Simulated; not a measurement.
Results of a calculation; reference values are marked as such.
Correlation energies from several functionals, in hartree. Species: Mo [Kr] 4d5 5s1; K4+ [Ne] 3s2 3p3; Mn+ [Ar] 3d5 4s1; Ge3+ [Ar] 3d10 4s1. Code: a radial shooting solver on a logarithmic mesh with Libxc functionals. Model: non-relativistic Kohn-Sham, exchange-only B88, spin-polarised, spherical densities, point nucleus. Every spin shell is full or empty, so the densities are truly spherical. Functionals are evaluated on that one density, not self-consistently.

functional	Mo	K4+	Mn+	Ge3+
PW92	-3.8119	-1.2615	-1.9959	-2.7106
Wigner	-2.0708	-0.71594	-1.1255	-1.5359
PBE	-2.0778	-0.57263	-1.0124	-1.4249
AM05	-3.5395	-1.1448	-1.8312	-2.5023
SCAN	-2.0843	-0.57397	-1.0179	-1.4305
r2SCAN	-2.1019	-0.57975	-1.0260	-1.4395
B95	-2.5012	-0.69746	-1.1961	-1.7244
Tao-Mo	-1.9947	-0.52704	-0.95343	-1.3613

Timing: 4 timed runs behind this took 0.13 to 0.22 s of wall time each, on one thread (processor not recorded).
